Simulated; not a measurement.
Isolated molecules relaxed with PBE0-D4/def2-TZVP; ΔE leaves out vibrations. CBS: MP2 limit from def2 TZ/QZ plus the TZ coupled-cluster correction, frozen cores. DFT in def2-TZVPP. One conformer a species, not always the lowest.

`C[SiH2]S[SiH](C)Cl` + `NC[SiH2]F` → `C[SiH](Cl)CN` + `C[SiH2]S[SiH2]F`  (redistribution)

`C[SiH2]S[SiH](C)Cl`:

Z-matrix (Å, degrees):
```
C
Si 1 1.860
H 1 1.091 2 110.4
H 1 1.092 2 110.5 3 -120.0
H 1 1.094 2 110.2 3 120.1
S 2 2.152 1 111.4 3 62.5
H 2 1.485 1 111.0 3 179.3
H 2 1.487 1 111.2 3 -59.5
Si 6 2.123 2 100.6 1 -94.0
C 9 1.854 6 113.5 2 -70.4
Cl 9 2.069 6 111.2 2 51.4
H 9 1.481 6 105.3 2 166.9
H 10 1.093 9 110.1 6 -178.4
H 10 1.091 9 111.0 6 61.4
H 10 1.093 9 109.6 6 -58.7
```

`NC[SiH2]F`:

```xyz
10

N    -0.159   -0.083    1.453
C     0.223    0.652    0.248
Si   -0.242   -0.473   -1.171
F     0.345    0.091   -2.556
H     0.483   -0.843    1.634
H    -0.162    0.511    2.272
H    -0.392    1.555    0.176
H     1.271    0.981    0.205
H     0.345   -1.821   -0.951
H    -1.713   -0.570   -1.311
```

`C[SiH](Cl)CN`:

```xyz
13

C    -0.749    1.669   -1.018
Si    0.419    0.673    0.031
Cl    0.282    1.336    1.992
C    -0.024   -1.147    0.038
N     0.834   -1.891    0.946
H    -0.493    2.730   -0.979
H    -0.693    1.344   -2.061
H    -1.779    1.553   -0.675
H     1.829    0.877   -0.380
H    -1.106   -1.246    0.227
H     0.144   -1.503   -0.987
H     0.576   -2.869    0.980
H     0.760   -1.526    1.888
```

`C[SiH2]S[SiH2]F`:

```xyz
12

C     0.393   -1.849    0.243
Si    1.222   -0.242   -0.195
S     0.023    0.919   -1.560
Si   -1.303    1.779   -0.163
F    -2.185    0.657    0.565
H     1.029   -2.433    0.915
H    -0.560   -1.661    0.741
H     0.201   -2.440   -0.654
H     2.504   -0.465   -0.910
H     1.467    0.579    1.021
H    -0.576    2.489    0.913
H    -2.214    2.668   -0.915
```

```
             level  ΔE (kJ/mol)
         r2SCAN-D4         -4.5
           ωB97X-V         -3.6
           ωB97M-V         -3.2
              PBE0         -5.5
   CCSD/def2-TZVPP         -4.0
CCSD(T)/def2-TZVPP         -3.3
      HF/CBS(def2)         -6.7
     MP2/CBS(def2)         -0.2
```

(1) What does CCSD(T)/CBS give? (Best estimate.)

Largest T1 diagnostic among the species: 0.011.

Answers

(1) The program gave: -2.1 kJ/mol. The listed levels differ from it by -2.4, -1.5, -1.1, -3.4, -1.9, -1.2, -4.6, 1.9 kJ/mol.

The D4 term adds +4.4 kJ/mol with B3LYP and +2.6 kJ/mol with PBE0; it sums over pairs of atoms, weighted by their polarisabilities, and B3LYP, whose exchange is more repulsive, gets the larger term. In def2-TZVPP, CCSD(T) changes the Hartree–Fock value by +3.3 kJ/mol (the triples alone add +0.7 kJ/mol) and MP2 changes it by +5.1 kJ/mol.

B3LYP here is the variant with VWN-RPA as its local correlation; programs differ in this.

CCSD(T)/CBS has its own doubt, a few kJ/mol and more with outer-core shells, so smaller differences from it don't rank the levels.

Wall times of runs on species here (10 to 15 atoms): PBE0-D4/def2-TZVPP single point (4 runs), 3.3 to 7.5 s each on 2 to 4 threads, plus one NVIDIA H100 GPU for one of the runs; r2SCAN-D4/def2-TZVPP single point (4 runs), 4.4 to 6.5 s each on 2 to 4 threads, plus one NVIDIA H100 GPU for one of the runs; B97M-V/def2-TZVPP single point (2 runs), 7.5 to 12 s each on 2 to 4 threads; wB97M-V/def2-TZVPP single point (4 runs), 12 to 15 s each on 2 to 4 threads, plus one NVIDIA H100 GPU for one of the runs; CCSD(T)/def2-TZVPP single point (4 runs), 21 s to 3.6 min each on 2 to 4 threads, plus one NVIDIA H100 GPU for one of the runs; PBE0-D4/def2-TZVP vibrational analysis (2 runs), 2.5 to 2.8 min each on 2 to 4 threads. They ran on various AMD EPYC and Arm Neoverse processors (where recorded). Some hosts and some GPUs were shared, so the times are rough. The program was a development build.
